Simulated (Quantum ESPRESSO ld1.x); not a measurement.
Values are calculated unless marked as measured or tabulated.
The mean radii <r> (bohr) of the occupied orbitals of an atom or ion are listed with their occupations. Level of theory: scalar-relativistic Kohn-Sham, revPBE, spin-unpolarised, spherical densities, point nucleus (ld1.x of Quantum ESPRESSO 7.5).

orbital  occ.      <r>
1s          2  0.01236
2s          2  0.05188
2p          6  0.04934
3s          2   0.1337
3p          6   0.1394
3d         10   0.1271
4s          2   0.2800
4p          6   0.3007
4d         10   0.3046
4f          8   0.2851

Name the element and its charge.

Answer. Z = 98, californium, charge +44: Cf44+ in [Kr] 4d10 4f8. The 1s radius gives Z: for a bare nucleus <r> = (2 gamma + 1)/(2Z) with gamma = sqrt(1 - (Z/c)^2), 0.01223 bohr for Z = 98, and screening makes it slightly larger (0.01236 here). The occupations add up to 54, and the charge is Z minus that.

The calculation behind this took 0.71 s of wall time on one thread of Intel Xeon at 2.6 GHz. The host was shared with other jobs, which can slow a run.
